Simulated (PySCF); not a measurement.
# Two-photon absorption: SMILES NC=C=C=CC=S, C5H5NS

Molfile (atoms numbered from 1):
```
C5H5NS
     RDKit          3D

 12 11  0  0  0  0  0  0  0  0999 V2000
    2.1971    0.8531    0.0691 N   0  0  0  0  0  0  0  0  0  0  0  0
    1.9822   -0.4454   -0.1855 C   0  0  0  0  0  0  0  0  0  0  0  0
    0.7315   -0.9491   -0.2509 C   0  0  0  0  0  0  0  0  0  0  0  0
   -0.5112   -1.0846   -0.2426 C   0  0  0  0  0  0  0  0  0  0  0  0
   -1.8570   -0.9784   -0.1823 C   0  0  0  0  0  0  0  0  0  0  0  0
   -2.4391    0.2981    0.0914 C   0  0  0  0  0  0  0  0  0  0  0  0
   -1.6741    1.7355    0.3589 S   0  0  0  0  0  0  0  0  0  0  0  0
    3.1286    1.2378    0.1205 H   0  0  0  0  0  0  0  0  0  0  0  0
    1.3869    1.4541    0.2132 H   0  0  0  0  0  0  0  0  0  0  0  0
    2.8716   -1.0680   -0.3360 H   0  0  0  0  0  0  0  0  0  0  0  0
   -2.5079   -1.8431   -0.3375 H   0  0  0  0  0  0  0  0  0  0  0  0
   -3.5401    0.2913    0.1217 H   0  0  0  0  0  0  0  0  0  0  0  0
  1  2  1  0
  2  3  2  0
  3  4  2  0
  4  5  2  0
  5  6  1  0
  6  7  2  0
  1  8  1  0
  1  9  1  0
  2 10  1  0
  5 11  1  0
  6 12  1  0
M  END
```

The calculation used TDDFT CAM-B3LYP/def2-TZVPD excited states, vertical, gas phase in PySCF. Geometry: PBE0-D3(BJ)/def2-SVP.

Singlets 6 and 7 lie within 0.01 eV of each other, so their separate moments and overlaps can depend on how they mix.

(1) How strongly do the lowest singlets absorb one photon, and two photons of half the energy?

Results:

(1) δ for parallel linear polarisation; σ at the peak of a Lorentzian of half width 0.1 eV, single beam; Ω is circular over linear.
```
state  E (eV)      f  photon λ (nm)  δ (au)  σ (GM)     Ω                                  main
   S1    2.16  0.000           1149    0.32    0.00  1.50                      HOMO−1→LUMO 0.93
   S2    3.04  0.267            815    45.9    0.16  0.71                        HOMO→LUMO 0.96
   S3    3.99  0.000            621    0.25    0.00  1.50                      HOMO−3→LUMO 0.96
   S4    4.32  0.001            575    1.45    0.01  1.50    HOMO→LUMO+1 0.58, HOMO→LUMO+2 0.17
   S5    5.05  0.058            491     435    4.06  0.58                      HOMO−2→LUMO 0.88
   S6    5.17  0.001            479    31.8    0.31  1.50  HOMO−1→LUMO+4 0.42, HOMO→LUMO+2 0.27
```

Among these, the strongest one-photon state is S2, the strongest two-photon state S5, with a dipole change of 0.8 D (relaxed, norm of the difference vector).

Time and hardware: the PySCF run behind this (12 atoms in its input) took 48 s (wall time) on one thread of AMD EPYC 9R45. The host was shared with other jobs.
